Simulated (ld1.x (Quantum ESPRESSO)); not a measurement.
germanium (Ge): TM semilocal pseudisation with PW91, scalar-relativistic reference atom.

The input file (ld1.x (Quantum ESPRESSO) 7.5):

```
&input
   title='Ge', zed=32., rel=1, dft='PW91', iswitch=3,
   config='[Ar] 3d10 4s2 4p1.5',
   nld=3, rlderiv=1.60, eminld=-4.0, emaxld=5.0, deld=0.02
 /
 &inputp
   pseudotype=1, tm=.true., lloc=2,
   nlcc=.true., rcore=0.70,
   file_pseudopw='Ge.pp', file_wfcaegen='ae.wfc', file_wfcncgen='nc.wfc'
 /
3
4S  1  0   2.00   0.00  0.75  0.75  0.0
4P  2  1   1.50   0.00  1.45  1.45  0.0
3D  3  2  10.00   0.00  1.20  1.20  0.0
 &test
   configts(1)='3d10 4s2 4p1.5'
 /
```

Command:

```bash
ld1.x < Ge.in > Ge.out
```

The program printed (shortened: banner, matrices, multipoles, cross overlaps and the repeated all-electron block are left out):

```
[... start of the log left out ...]
       (This warning will only be printed once per wavefunction)

     Message from routine run_pseudo:
     Warning: convergence not achieved
     Computing logarithmic derivative in   1.59286
     Computing the partial wave expansion
     R is outside the sphere for l=    0 j= 0.00
     R is outside the sphere for l=    1 j= 0.00
       no projector for channel:   2

     ---------------------- Testing the pseudopotential ----------------------

     Ge
     scalar relativistic calculation

     atomic number is 32.00   valence charge is 14.00
     dft =PW91   lsd =0 sic =0 latt =0  beta=0.20 tr2=1.0E-14
     mesh =1207 r(mesh) = 100.41023 xmin = -7.00 dx = 0.01250

     n l     nl             e AE (Ry)        e PS (Ry)    De AE-PS (Ry)
     3 2     3D   1(10.00)       -2.47223       -0.00000       -2.47223  !
     1 0     4S   1( 2.00)       -1.15285       -1.15285        0.00000
     2 1     4P   1( 1.50)       -0.54695       -0.00000       -0.54695  !

     eps = 1.7E-03  iter =201

     Etot =   -4198.408760 Ry,   -2099.204380 Ha,  -57122.261196 eV
     Etotps =   -67.462370 Ry,     -33.731185 Ha,    -917.872301 eV

     Ekin =      82.224317 Ry,      41.112159 Ha,    1118.718826 eV
     Encl =    -170.396998 Ry,     -85.198499 Ha,   -2318.369263 eV
     Ehrt =      49.369163 Ry,      24.684581 Ha,     671.701676 eV
     Ecxc =     -28.658852 Ry,     -14.329426 Ha,    -389.923540 eV
     (Ecc =     -17.848516 Ry,      -8.924258 Ha,    -242.841438 eV)

     ---------------------- End of pseudopotential test ----------------------
```

The run took about 2.2 s on one core of a shared server CPU.
